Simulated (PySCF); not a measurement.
Ranking problems on computed properties.

All species are isolated and taken at one optimised geometry (atoms past krypton carry core potentials, spin–orbit coupling is left out); the electronic structure was computed with PySCF and density fitting.

The conformers computed, where there is a choice (atom-mapped SMILES and torsion angles):
- `[CH3:1][CH2:2][C@H:3]([F:4])[C:5]([F:6])([F:7])[C:8](=[O:9])[Cl:10]`: C1–C2–C3–F4 -63°, C2–C3–C5–F6 -64°, C3–C5–C8–O9 46°
- `[CH2:1]=[CH:2][CH2:3][CH2:4][Cl:5]`: C1–C2–C3–C4 117°, C2–C3–C4–Cl5 178°
- `[NH2:1][SiH2:2][C:3]([F:4])([F:5])[F:6]`: N1–Si2–C3–F4 60°, H–N1–Si2–C3 74°, H–N1–Si2–C3 -74°
- `[CH3:1][CH2:2][CH2:3][SiH2:4][O:5][SiH2:6][SiH3:7]`: C1–C2–C3–Si4 62°, C2–C3–Si4–O5 168°, C3–Si4–O5–Si6 0°, Si4–O5–Si6–Si7 -51°

Problem. Rank by electronic spatial extent ⟨r²⟩ about the centre of nuclear charge, lowest first (B3LYP/def2-SVPD at PBE0-D3(BJ)/def2-SVP geometries).
A. `N[SiH2]C(F)(F)F`
B. `O([SiH2]CCC)[SiH2][SiH3]`
C. `CB(C)[SiH3]`
D. `FC(C(Cl)=O)(F)[C@@H](F)CC`
E. `C=CCCCl`

Solution. C (554 bohr²), A (710 bohr²), E (815 bohr²), D (1805 bohr²), B (2231 bohr²).

Problem. By how much do the two ends of that ranking differ?

Solution. By 1677 bohr², between `CCC[SiH2]O[SiH2][SiH3]` and `CB(C)[SiH3]`.

Problem. Rank by vertical ionisation energy, highest first (ΔSCF B3LYP/def2-SVPD at PBE0-D3(BJ)/def2-SVP geometries).
A. `CCC[SiH2]O[SiH2][SiH3]`
B. `C=CCCCl`
C. `C(=O)(Cl)C([C@H](CC)F)(F)F`
D. `FC(F)(F)[SiH2]N`

Solution. C (11.02 eV), D (10.25 eV), B (9.80 eV), A (9.33 eV).

Problem. By how much do the two ends of that ranking differ?

Solution. By 1.69 eV, between `CC[C@H](F)C(F)(F)C(=O)Cl` and `CCC[SiH2]O[SiH2][SiH3]`.

Problem. Rank by HOMO–LUMO gap, highest first (B3LYP/def2-SVPD at PBE0-D3(BJ)/def2-SVP geometries).
A. `C=CCCCl`
B. `CB(C)[SiH3]`
C. `CC[C@H](F)C(F)(F)C(=O)Cl`
D. `CO[c-]12->[Zr+]345([Cl])([Cl])([Cl])<-[cH]([cH]->3[cH]->41)[cH]->52`
E. `N[SiH2]C(F)(F)F`

Solution. E (7.45 eV), A (7.03 eV), C (6.51 eV), B (5.87 eV), D (4.79 eV).

Problem. By how much do the two ends of that ranking differ?

Solution. By 2.66 eV, between `N[SiH2]C(F)(F)F` and `CO[c-]12->[Zr+]345([Cl])([Cl])([Cl])<-[cH]([cH]->3[cH]->41)[cH]->52`.

Problem. Rank by dipole moment, highest first (B3LYP/def2-SVPD at PBE0-D3(BJ)/def2-SVP geometries).
A. `CC[C@H](F)C(F)(F)C(=O)Cl`
B. `CCC[SiH2]O[SiH2][SiH3]`
C. `CB(C)[SiH3]`
D. `C=CCCCl`
E. `N[SiH2]C(F)(F)F`

Solution. E (2.58 D), A (2.34 D), D (1.98 D), C (1.37 D), B (1.19 D).

Problem. By how much do the two ends of that ranking differ?

Solution. By 1.39 D, between `N[SiH2]C(F)(F)F` and `CCC[SiH2]O[SiH2][SiH3]`.

Problem. Rank by static isotropic polarisability, highest first (B3LYP/def2-SVPD at PBE0-D3(BJ)/def2-SVP geometries).
A. `[SiH3][SiH2]O[SiH2]CCC`
B. `CO[c-]12->[Zr+]345([Cl])([Cl])([Cl])<-[cH]([cH]->3[cH]->41)[cH]->52`
C. `CB(C)[SiH3]`
D. `C=CCCCl`

Solution. B (150.9 au), A (124.7 au), C (72.1 au), D (66.7 au).

Problem. Rank by lowest singlet excitation, lowest first (TDDFT B3LYP/def2-SVPD at PBE0-D3(BJ)/def2-SVP geometries).
A. `C=CCCCl`
B. `CCC[SiH2]O[SiH2][SiH3]`
C. `CO[c-]12->[Zr+]345([Cl])([Cl])([Cl])<-[cH]([cH]->3[cH]->41)[cH]->52`
D. `CB(C)[SiH3]`
E. `N[SiH2]C(F)(F)F`
F. `CC[C@H](F)C(F)(F)C(=O)Cl`

Solution. C (3.86 eV), D (4.60 eV), F (4.80 eV), B (6.04 eV), E (6.34 eV), A (6.66 eV).

Problem. Give the two extremes of that set as wavelengths.

Solution. `CO[c-]12->[Zr+]345([Cl])([Cl])([Cl])<-[cH]([cH]->3[cH]->41)[cH]->52`: 321 nm; `C=CCCCl`: 186 nm.

Timing: 6 timed runs behind this (TDDFT B3LYP/def2-SVPD; inputs of 10 to 21 atoms) took 27 s to 15 min of wall time each (median 3.7 min), on one thread of various Arm Neoverse and Intel Xeon processors (where recorded). Some hosts were shared with other jobs, which can slow a run.
